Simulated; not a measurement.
Consider the formal exchange of groups at a B–C bond: `CC(Cl)BN` + `[Cl][Al]1[CH2][O]1` → `N[BH][Al]1[CH2][O]1` + `CC(Cl)Cl`.

Gas-phase electronic energies from the program, PBE0-D4/def2-TZVP geometries. CCSD(T)/CBS is the MP2 limit (def2-TZVPP, def2-QZVPP) plus CCSD(T) − MP2 in def2-TZVPP, frozen cores. DFT in def2-TZVPP. B3LYP here is the variant with VWN-RPA as its local correlation; programs differ in this. HSE06 is defined as in plane-wave codes. Each species was taken in one conformer, which may not be the lowest.

| level | ΔE (kJ/mol) | difference from CCSD(T)/CBS |
| --- | --- | --- |
| PBE-D4 | 206.3 | -23.2 |
| BHLYP-D4 | 238.5 | 9.0 |
| PBE-QIDH | 231.5 | 2.0 |
| PBE | 205.0 | -24.5 |
| revPBE | 204.4 | -25.1 |
| r2SCAN | 227.6 | -1.9 |
| B3LYP | 223.6 | -5.9 |
| r2SCANh | 230.4 | 0.9 |
| HSE06 | 218.2 | -11.3 |
| CAM-B3LYP | 228.4 | -1.1 |
| RPA@PBE/def2-TZVPP | 220.3 | -9.2 |
| CCSD(T)/def2-SVP | 231.2 | 1.7 |
| HF/def2-TZVPP | 250.1 | 20.6 |
| HF/def2-QZVPP | 249.5 | 20.0 |
| SCS-MP2/def2-QZVPP | 234.7 | 5.2 |
| MP2/CBS(def2) | 237.4 | 7.9 |
| CCSD(T)/CBS | 229.5 | 0 |

Largest T1 diagnostic among the species: 0.017.

From r2SCAN to r2SCAN0 (25 % exact exchange), in def2-TZVPP and without D4, ΔE moves by +6.5 kJ/mol. In def2-TZVPP, CCSD(T) changes the Hartree–Fock value by −20.1 kJ/mol (the triples alone add −4.2 kJ/mol) and MP2 changes it by −12.2 kJ/mol.

CCSD(T)/CBS has its own doubt, a few kJ/mol and more with outer-core shells, so smaller differences from it don't rank the levels.

Wall-clock times of runs on species here (6 to 12 atoms): PBE-D4/def2-TZVPP single point (4 runs), 2.2 to 4.1 s each; BHLYP-D4/def2-TZVPP single point (4 runs), 2.7 to 5 s each; PBE0-D4/def2-TZVP relaxation (4 runs), 22 s to 1.8 min each; PBE0-D4/def2-TZVP vibrational analysis (4 runs), 74 s to 3.8 min each. They ran on 2 to 4 threads of Arm Neoverse V1 or Arm Neoverse V2 (where recorded). Some hosts were shared, so the times are rough. The program was a development build.
